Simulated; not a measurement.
Reactions of CH$_{8}$OSiSn, SMILES `O[SiH2][CH2][SnH3]`.

Isolated molecules relaxed with PBE0-D4/def2-TZVP; ΔE leaves out vibrations. CCSD(T)/CBS adds triple-zeta CCSD(T) − MP2 to the extrapolated MP2 energy (def2 sets, frozen cores). This one scheme is used for every species. Functionals use def2-TZVPP. def2 core potentials past Kr. For As, Sn outer-core shells are correlated without core-valence functions, which leaves a few kJ/mol of doubt a bond. Scalar relativity is left out up to krypton. Each species was taken in one conformer, which may not be the lowest.

| reaction | ωB97X-V (kcal/mol) | ωB97M-V (kcal/mol) | HF/CBS(def2) (kcal/mol) |
| --- | --- | --- | --- |
| `O[SiH2][CH2][SnH3]` + `C=C[O][AlH2]` → `C=C[O][AlH][SnH3]` + `C[SiH2]O` | -13.1 | -12.7 | -13.9 |
| `O[SiH2][CH2][SnH3]` + `[AsH3]` → `O[SiH2]C[AsH2]` + `[SnH4]` | 3.5 | 3.5 | 3.3 |
| `O[SiH2][CH2][SnH3]` + `O[SiH]1C=C1` → `O[SiH2]O[SiH]1C=C1` + `[CH3][SnH3]` | -27.0 | -26.7 | -33.3 |
| `O[SiH2][CH2][SnH3]` + `OCF` → `FC[O][SnH3]` + `C[SiH2]O` | -9.0 | -8.0 | -11.4 |

(1) Give the CCSD(T)/CBS values in the same order. (Best estimate.)

Largest T1 diagnostic: 0.014, for `C=C[O][AlH][SnH3]`.

Answers

(1) The calculation gave: -12.7, 5.3, -26.5, -7.2 kcal/mol.

Wall-clock times of runs on species here: PBE0-D4/def2-TZVP vibrational analysis (8 runs), 4.7 s to 2.1 min each. They ran on 2 to 4 threads of AMD EPYC 7R13 or Arm Neoverse V1 (where recorded). Some shared hosts; development build.
